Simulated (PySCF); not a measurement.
## C4H9CuS2: core ionisation energies

Species: Cu(THT)(SH), C₄H₉CuS₂ (singlet state).
Cartesian coordinates in Å at the PBE0-D3(BJ)/def2-SVP level; atoms count from 1:
```xyz
16
C4H9CuS2 angstrom
Cu    -1.2625   -0.6361   -1.8087
S     -1.2821   -0.6943    0.4129
C     -0.8259    1.0734    0.7268
C      0.6378    1.0714    1.1602
C      1.3233   -0.1073    0.4797
C      0.4232   -1.3069    0.7144
H     -1.5031    1.4734    1.4934
H     -0.9839    1.6268   -0.2085
H      1.1133    2.0312    0.9073
H      0.7013    0.9524    2.2539
H      1.4149    0.0762   -0.6042
H      2.3344   -0.2854    0.8775
H      0.6110   -2.1487    0.0346
H      0.4768   -1.6672    1.7531
S     -1.0257   -0.4268   -3.9251
H     -2.1871   -1.0662   -4.2009
```

The calculation used PySCF 2.14.0, delta-SCF UKS SCAN, pcX-2 on the ionised atom (unc-x2c-TZVPall on a metal), pcseg-1 elsewhere, spin-free X2C. These are vertical core ionisation energies against the vacuum level, from separate self-consistent calculations with and without the core hole.

Q: What binding energy does each computed site have?

A: 
| atom(s) | bonded to | level | binding energy (eV) | 2p1/2 (eV) | above the level's lowest (eV) | count |
| --- | --- | --- | --- | --- | --- | --- |
| Cu1 | 2 S | Cu 2p3/2 | 937.64 | 958.29 | 0.00 | 1 |
| S2 | 2 C and Cu | S 1s | 2477.99 | – | +2.96 | 1 |
| C3/C6 | S, C and 2 H | C 1s | 291.62 | – | +0.09 | 2 |
| C4/C5 | 2 C and 2 H | C 1s | 291.53 | – | 0.00 | 2 |
| S15 | H and Cu | S 1s | 2475.03 | – | 0.00 | 1 |

The 2 C 1s values lie within 0.09 eV of each other; Gaussian lines of 0.5 eV full width would blend them into one maximum.

The listed S 1s values span 2.96 eV, from S15 (bonded to H and Cu) to S2 (bonded to 2 C and Cu).

Q: Express the binding energy of S 1s of S2 in atomic units and per mole.

A: 2477.99 eV = 91.0645 Eh = 239090 kJ/mol.

Topologically equivalent atoms share the value of their first member; where this conformer doesn't relate them by symmetry, their own values could differ. Not every level is listed. For 2p shells one spin-free hole was relaxed; a mean-field spin–orbit operator and the ground-state splitting of the three 2p orbitals were then diagonalised within the shell. The shell's mean is (2 × 2p3/2 + 2p1/2)/3, and the degeneracies 2j + 1 give areas of 2:1. 2p1/2 minus 2p3/2 (ligand field included): Cu 20.65 eV. Satellites of the metal's 2p lines aren't described. Geometry: PBE0-D3(BJ)/def2-SVP; no solvent, vibrations or thermal averaging. Metal 2p energies of this one-determinant scheme are less reliable than its 1s energies.

On one thread, Arm Neoverse V2 (aarch64), no GPU, shared host, this took 1.7 min and 0.86 GiB of memory at its peak.
